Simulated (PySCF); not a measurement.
`CC[P@@H](=S)C#CPC`, C₅H₁₀P₂S

Geometry:
```json
{"atom": "C1", "x (Å)": "-2.630", "y (Å)": "-0.122", "z (Å)": "-1.198"}
{"atom": "C2", "x (Å)": "-2.418", "y (Å)": "-0.733", "z (Å)": "0.178"}
{"atom": "P3", "x (Å)": "-1.368", "y (Å)": "0.314", "z (Å)": "1.263"}
{"atom": "S4", "x (Å)": "-1.074", "y (Å)": "-0.333", "z (Å)": "3.061"}
{"atom": "C5", "x (Å)": "0.103", "y (Å)": "0.577", "z (Å)": "0.335"}
{"atom": "C6", "x (Å)": "1.246", "y (Å)": "0.674", "z (Å)": "-0.061"}
{"atom": "P7", "x (Å)": "2.810", "y (Å)": "0.764", "z (Å)": "-0.875"}
{"atom": "C8", "x (Å)": "3.727", "y (Å)": "-0.367", "z (Å)": "0.275"}
{"atom": "H9", "x (Å)": "-1.673", "y (Å)": "0.060", "z (Å)": "-1.684"}
{"atom": "H10", "x (Å)": "-3.162", "y (Å)": "0.824", "z (Å)": "-1.120"}
{"atom": "H11", "x (Å)": "-3.214", "y (Å)": "-0.795", "z (Å)": "-1.822"}
{"atom": "H12", "x (Å)": "-3.367", "y (Å)": "-0.884", "z (Å)": "0.704"}
{"atom": "H13", "x (Å)": "-1.920", "y (Å)": "-1.707", "z (Å)": "0.114"}
{"atom": "H14", "x (Å)": "-1.979", "y (Å)": "1.569", "z (Å)": "1.146"}
{"atom": "H15", "x (Å)": "3.170", "y (Å)": "1.957", "z (Å)": "-0.228"}
{"atom": "H16", "x (Å)": "4.795", "y (Å)": "-0.264", "z (Å)": "0.089"}
{"atom": "H17", "x (Å)": "3.436", "y (Å)": "-1.396", "z (Å)": "0.068"}
{"atom": "H18", "x (Å)": "3.507", "y (Å)": "-0.133", "z (Å)": "1.315"}
```

The calculation used PySCF, GIAO PBE/pcSseg-1 magnetisability, rotational g tensor and spin-rotation constants, non-relativistic, gas phase. Geometry: GFN2-xTB.

(1) How diamagnetic is it, and how anisotropic?

(2) Split it along the inertial axes a, b, c into diamagnetic and paramagnetic parts about the centre of mass, with the quadrupole moment.

(3) And the rotational g tensor?

## Answers

(1) Isotropic -1773 × 10⁻³⁰ J/T², or -106.7 × 10⁻⁶ cm³/mol; principal values -1833, -1816, -1669 × 10⁻³⁰ J/T², anisotropy 157 × 10⁻³⁰ J/T² (root of half the summed squared differences of the principal values). The susceptibility is in cgs units.

(2) 
```tsv
axis	χ (10⁻⁶ cm³/mol)	diamagnetic (10⁻⁶ cm³/mol)	paramagnetic (10⁻⁶ cm³/mol)	summed x² of all electrons (Å²)	quadrupole Θ (D Å)
a	-109.7	-896.3	786.6	476.1	+9.15
b	-108.6	-2193.8	2085.2	170.2	-9.85
c	-102.0	-2741.9	2639.9	41.0	+0.70
```
Anisotropies 2χaa − χbb − χcc = -8.8 and 2χbb − χaa − χcc = -5.5 × 10⁻⁶ cm³/mol. Θ is traceless in Buckingham's convention.

(3) 
| axis | rotational constant (GHz) | g | nuclear part | electronic part |
| --- | --- | --- | --- | --- |
| a | 1.6178 | -0.0160 | 0.5819 | -0.5978 |
| b | 0.5641 | -0.0029 | 0.5497 | -0.5526 |
| c | 0.4470 | -0.0050 | 0.5494 | -0.5544 |

Asymmetric top; isotopes 12C, 1H, 31P, 32S; no vibrational averaging.

Cost: the PySCF run behind this (18 atoms in its input) needed 55 s on one thread of Arm Neoverse V1, with a peak memory of 0.72 GiB. The host was shared with other jobs, which can slow a run.
